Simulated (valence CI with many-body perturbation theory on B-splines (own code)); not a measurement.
Fr⁸¹⁺: electric-dipole lines

Computed by valence CI with perturbative core correlation (CI+MBPT): four valence electrons over a frozen Dirac-Fock core [He], a basis of 11 s, 11 p, 9 d, 7 f, 5 g, 2 h, 1 i functions for each j, with the one-electron correlation potential Σ1, the two-electron term Σ2, the three-electron term Σ3, Breit, model QED; selected CI, second order for the rest (own B-spline code, finite nucleus).

No measured spectrum was set against this ion. As an estimate, large intervals hold to a few tenths of a per cent, small ones and those within an open d or f shell to about a per cent. Among the levels kept, up to 280 cm⁻¹ of a level comes from second order outside the variational space, and about a tenth of that is noise between levels of different J, which matters for small intervals.

Lines 51 to 100 of 257 in falling wavelength, among levels below 161900 × 10³ cm⁻¹, chosen from the strongest by gf and those to the six lowest levels. Wavelengths and rates use the calculated energies. Electric multipoles are in the length gauge, E1 and E2 with the static RPA response of the core. Weak lines are less certain than strong ones. Lines between different terms over intervals too small for the method are left out, as are lines whose strength nearly cancels. The highest levels of a list are the least certain.

Levels are named by their leading jj configuration (3d3/2^4 stands for four electrons in 3d with j = 3/2), which in mixed levels can hold well under half, so a name can repeat and another be missing. Letters in brackets count levels of one name in rising energy.

```tsv
λ vac (Å)	Upper	Lower	A (s⁻¹)	S (a.u.)
11.99	(2s 2p1/2 2p3/2 3p3/2) J=2 [d]	(2s 2p1/2 2p3/2 3s) J=2 [c]	3.03e+12	1.29e-02
11.96	(2s^2 2p1/2 3p3/2) J=2	(2s^2 2p1/2 3s) J=1	7.81e+12	3.30e-02
11.95	(2s^2 2p1/2 3p3/2) J=1	(2s^2 2p1/2 3s) J=1	2.72e+12	6.87e-03
11.94	(2s 2p1/2 2p3/2 3p3/2) J=1 [c]	(2s 2p1/2 2p3/2 3s) J=1 [c]	3.34e+12	8.41e-03
11.94	(2s 2p1/2 2p3/2 3p3/2) J=0 [a]	(2s 2p1/2 2p3/2 3s) J=1 [a]	6.86e+12	5.76e-03
11.91	(2s 2p1/2 2p3/2 3p3/2) J=2 [b]	(2s 2p1/2 2p3/2 3s) J=3	1.36e+12	5.66e-03
11.91	(2s^2 2p1/2 3p3/2) J=1	(2s^2 2p1/2 3s) J=0	5.38e+12	1.34e-02
11.90	(2s^2 2p3/2 3d5/2) J=4	(2s 2p1/2 2p3/2 3s) J=3	2.10e+12	1.57e-02
11.86	(2s 2p1/2^2 3p3/2) J=2	(2s 2p1/2^2 3s) J=1	7.36e+12	3.03e-02
11.85	(2s 2p1/2 2p3/2 3p3/2) J=2 [d]	(2s 2p1/2 2p3/2 3s) J=1 [b]	4.67e+12	1.91e-02
11.82	(2s^2 2p3/2 3p3/2) J=2	(2s^2 2p3/2 3s) J=1	4.21e+12	1.72e-02
11.82	(2s 2p1/2 2p3/2 3p3/2) J=1 [c]	(2s 2p1/2 2p3/2 3s) J=0	3.73e+12	9.13e-03
11.81	(2s 2p1/2^2 3p3/2) J=1	(2s 2p1/2^2 3s) J=1	2.81e+12	6.85e-03
11.76	(2s 2p1/2 2p3/2 3p3/2) J=3 [b]	(2s 2p1/2 2p3/2 3s) J=3	3.69e+12	2.07e-02
11.75	(2s 2p1/2 2p3/2 3p3/2) J=2 [a]	(2s 2p1/2 2p3/2 3s) J=2 [a]	3.24e+12	1.30e-02
11.73	(2s 2p1/2 2p3/2 3p3/2) J=1 [d]	(2s 2p1/2 2p3/2 3s) J=1 [b]	5.03e+12	1.20e-02
11.70	(2s^2 2p3/2 3p3/2) J=2	(2s^2 2p3/2 3s) J=2	4.18e+12	1.65e-02
11.45	(2s^2 2p3/2 3p3/2) J=0	(2s^2 2p3/2 3s) J=1	9.25e+12	6.85e-03
4.800	(2s^2 2p3/2^2) J=2	(2s 2p1/2^2 2p3/2) J=1	1.65e+11	4.50e-05
4.656	(2s^2 2p3/2^2) J=0	(2s 2p1/2^2 2p3/2) J=1	3.74e+11	1.86e-05
4.604	(2s^2 2p3/2^2) J=2	(2s 2p1/2^2 2p3/2) J=2	1.83e+11	4.42e-05
3.664	(2s 2p1/2 2p3/2^2) J=2 [a]	(2s^2 2p1/2 2p3/2) J=2	1.92e+11	2.33e-05
3.646	(2s 2p1/2 2p3/2^2) J=2 [a]	(2s^2 2p1/2 2p3/2) J=1	1.55e+13	1.85e-03
3.615	(2s 2p1/2 2p3/2^2) J=3	(2s^2 2p1/2 2p3/2) J=2	1.50e+13	2.44e-03
3.567	(2s 2p3/2^3) J=2	(2s^2 2p3/2^2) J=2	4.84e+13	5.41e-03
3.561	(2p1/2^2 2p3/2^2) J=2	(2s 2p1/2^2 2p3/2) J=1	4.59e+13	5.11e-03
3.554	(2p1/2 2p3/2^3) J=1	(2s 2p1/2 2p3/2^2) J=1 [a]	7.14e+13	4.75e-03
3.549	(2p1/2 2p3/2^3) J=2	(2s 2p1/2 2p3/2^2) J=1 [b]	1.83e+13	2.02e-03
3.542	(2p1/2 2p3/2^3) J=2	(2s 2p1/2 2p3/2^2) J=2 [b]	8.85e+13	9.71e-03
3.542	(2p1/2^2 2p3/2 3s) J=1	(2s 2p1/2^2 3s) J=0	3.33e+13	2.19e-03
3.541	(2s 2p1/2 2p3/2 3p3/2) J=2 [c]	(2s^2 2p1/2 3p3/2) J=1	5.91e+13	6.48e-03
3.537	(2s 2p3/2^3) J=1	(2s^2 2p3/2^2) J=0	3.14e+13	2.06e-03
3.537	(2s 2p1/2 2p3/2 3p3/2) J=3 [c]	(2s^2 2p1/2 3p3/2) J=2	5.85e+13	8.95e-03
3.537	(2p3/2^4) J=0	(2s 2p3/2^3) J=1	1.96e+14	4.28e-03
3.530	(2s 2p1/2 2p3/2 3d3/2) J=2 [c]	(2s^2 2p1/2 3d3/2) J=2	6.30e+13	6.84e-03
3.527	(2s 2p1/2 2p3/2 3d3/2) J=2 [d]	(2s^2 2p1/2 3d3/2) J=1	5.75e+13	6.22e-03
3.527	(2s 2p1/2 2p3/2 3d3/2) J=1 [d]	(2s^2 2p1/2 3d3/2) J=1	5.60e+13	3.64e-03
3.526	(2s 2p1/2 2p3/2 3p1/2) J=1 [b]	(2s^2 2p1/2 3p1/2) J=1	6.67e+13	4.33e-03
3.526	(2s 2p1/2 2p3/2 3d3/2) J=3 [c]	(2s^2 2p1/2 3d3/2) J=2	5.51e+13	8.35e-03
3.525	(2s 2p1/2 2p3/2 3s) J=1 [b]	(2s^2 2p1/2 3s) J=1	5.14e+13	3.34e-03
3.524	(2s 2p1/2 2p3/2 3p1/2) J=2 [c]	(2s^2 2p1/2 3p1/2) J=1	6.14e+13	6.63e-03
3.523	(2s 2p1/2 2p3/2 3p1/2) J=1 [c]	(2s^2 2p1/2 3p1/2) J=0	6.45e+13	4.18e-03
3.519	(2s 2p1/2 2p3/2 3d3/2) J=1 [c]	(2s^2 2p1/2 3d3/2) J=2	6.01e+13	3.88e-03
3.518	(2p1/2^2 2p3/2 3p1/2) J=1	(2s 2p1/2^2 3p1/2) J=0	3.20e+13	2.06e-03
3.516	(2p1/2^2 2p3/2 3p1/2) J=2	(2s 2p1/2^2 3p1/2) J=1	4.73e+13	5.07e-03
3.515	(2s 2p1/2 2p3/2 3p3/2) J=2 [d]	(2s^2 2p1/2 3p3/2) J=2	5.73e+13	6.14e-03
3.514	(2s 2p1/2 2p3/2 3p3/2) J=1 [c]	(2s^2 2p1/2 3p3/2) J=1	4.39e+13	2.82e-03
3.513	(2s 2p1/2 2p3/2 3s) J=2 [c]	(2s^2 2p1/2 3s) J=1	5.96e+13	6.38e-03
3.511	(2s 2p1/2 2p3/2 3s) J=1 [c]	(2s^2 2p1/2 3s) J=0	4.79e+13	3.07e-03
3.508	(2s 2p1/2 2p3/2^2) J=0	(2s^2 2p1/2 2p3/2) J=1	5.07e+13	1.08e-03
```

The calculation behind this took 3.3 min on one thread of Arm Neoverse V2. The host was shared with other jobs.
